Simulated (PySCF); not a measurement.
Compound: C₆H₁₁FOS.
Atom-mapped SMILES: `[CH3:1][CH2:2][C@@:3]1([F:4])[C@H:5]([CH3:6])[CH2:7][S@@:8]1=[O:9]`

Cartesian coordinates in Å at the GFN2-xTB level; atoms count from 1:
```xyz
20
C6H11FOS angstrom
C      2.713   -0.080   -0.471
C      1.473   -0.482    0.321
C      0.217   -0.031   -0.390
F      0.095   -0.671   -1.594
C     -1.122   -0.007    0.365
C     -2.018   -1.218    0.152
C     -1.627    1.304   -0.234
S      0.097    1.852   -0.689
O      0.157    2.166   -2.107
H      2.692   -0.539   -1.456
H      3.615   -0.399    0.043
H      2.743    1.000   -0.599
H      1.492   -0.022    1.311
H      1.444   -1.568    0.446
H     -0.915    0.120    1.432
H     -2.190   -1.377   -0.909
H     -1.555   -2.111    0.565
H     -2.977   -1.062    0.642
H     -2.191    1.158   -1.152
H     -2.148    1.979    0.437
```

Definitions: NICS(0) = −σiso at the ring centroid; NICS(1) = −σiso and NICS(1)zz = −σzz at ±1 Å along the ring normal z. Level: GIAO PBE0/pcSseg-1 (PySCF, non-relativistic, gas phase) on the GFN2-xTB geometry, one conformer.

Ring bond lengths (Å), with Mayer bond orders in brackets: C3–C5 1.537 (0.89), C5–C7 1.528 (0.97), C7–S8 1.865 (0.87), S8–C3 1.910 (0.80).

Task: Give the NICS values of each ring in ppm.

Result: 
```tsv
ring	type	NICS(0)	NICS(1), two faces	NICS(1)zz, two faces	rms pucker (Å)	centre to ring atoms, mean (Å)
C3–C5–C7–S8	4-membered ring with S; formal bonds all single	-2.0	-4.4 / 1.1	-1.4 / 8.8	0.14	1.20
```

Task: What do they say, and how far can they be read as aromaticity?

Result: 
- C3–C5–C7–S8: mean NICS(1)zz 3.7 ppm, deshielded. C3, C5, C7 have four or more neighbours; no verdict on aromaticity is drawn. The two faces differ by 10.2 ppm, so no symmetry operation interchanges them.

Task: At the first NICS(1) probe listed for ring C3–C5–C7–S8, 1 Å off the ring, what do the in-plane components average?

Result: The isotropic value is a third of the trace: (3 × -4.4 − (-1.4))/2 = -5.9 ppm.

Task: What are the shieldings of the ring atoms and their hydrogens in the same run (means over atoms taken as equivalent)?

Result: 
```tsv
atoms	environment	σ isotropic (ppm)	principal values of the symmetric part, first atom (ppm)
C3	sp3 C–F carbon	70.2	59.8, 68.6, 82.4
C5	four-membered-ring carbon	150.0	132.3, 147.5, 170.3
C7	sp3 carbon bound to sulfur	127.7	84.5, 126.4, 172.3
S8	sulfinyl sulfur	150.6	-47.2, 116.4, 382.6
H15	methine hydrogen	29.67	27.3, 28.9, 32.9
H19	methylene hydrogen	29.18	27.0, 27.6, 33.0
H20	methylene hydrogen	28.34	26.0, 26.5, 32.5
```

The run took 1.7 min (grids of density and orbitals included) on an Intel Xeon at 2.70 GHz with one thread, no GPU, shared host with 64 logical CPUs at a one-minute load of 47, and the process peaked at 1.0 GiB of memory. This is the whole shielding run at PBE0/pcSseg-1, SCF included.
